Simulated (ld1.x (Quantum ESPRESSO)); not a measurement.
## Transferability test, TM semilocal potential for Th

thorium, norm-conserving Troullier–Martins (semilocal form), made with ld1.x (Quantum ESPRESSO) 7.5 (PBE, scalar-relativistic). Core [Xe] 4f14 5d10 6s2, reference 5f0 6p6 6d2 7s0 7p0 (charge +2). Waves: 7s (bound, empty): rc 2.55 bohr; 6p (bound): rc 2.20 bohr; 6d (bound): rc 3.15 bohr; 5f (bound, empty): rc 1.35 bohr. Local part: the f channel. Core correction: none.

Energies are relative to the spin-unpolarised reference configuration 5f0 6p6 6d2 7s0 7p0; without spin polarisation the order of configurations can differ from experiment. Not all tests gave a result: 2 of 7 tests not solved or not reliable. Left out of the table: 5f0 6p6 6d2 7s0 7p2 (solver errors, printed error -37.7 eV); 5f0 6p6 6d2 7s0 7p1 (solver errors, printed error -2.0 eV). The frozen-core shift is the all-electron ΔE with the core orbitals held at their reference shape minus the fully relaxed ΔE.

| valence configuration | charge | ΔE all-electron (eV) | error AE − PS (meV) | frozen-core shift (meV) |
| --- | --- | --- | --- | --- |
| 5f0 6p6 6d2 7s2 7p0 | 0 | -19.069 | +96 | -3.9 |
| 5f0 6p6 6d2 7s1 7p0 | +1 | -12.183 | +25 | -2.7 |
| 5f1 6p6 6d2 7s0 7p0 | +1 | -11.112 | +102 | +175 |

**Question.** What are ΔE and the potential's error for 5f1 6p6 6d1 7s1 7p0?

**Answer.** ΔE = -12.436 eV all-electron; the error (AE − PS) is +236 meV.

**Question.** What are ΔE and the potential's error for 5f0 6p6 6d1 7s0 7p0?

**Answer.** ΔE = 18.818 eV all-electron; the error (AE − PS) is +6.5 meV.

Levels in the configuration 5f0 6p6 6d2 7s1 7p0:

```tsv
level	all-electron (eV)	pseudo (eV)
6p	-29.330	-29.400
6d	-8.651	-8.697
7s	-9.457	-9.513
```

A variational frozen-core shift is positive and of second order in the change. This column holds negative values, so the frozen-core run of ld1.x carries numerical noise or an error of first order here, and the column gives no more than the rough size of the effect.

Note: ghost state, extra bound levels that the all-electron valence spectrum of the same l lacks: s at -10.1 eV; the semilocal form is local in each channel, so this says nothing of the separable form that plane-wave codes build from it. A true bound ghost makes a file unfit for plane-wave use.

Run time: the calculation behind this needed 3.8 s of wall time on one thread (processor not recorded).
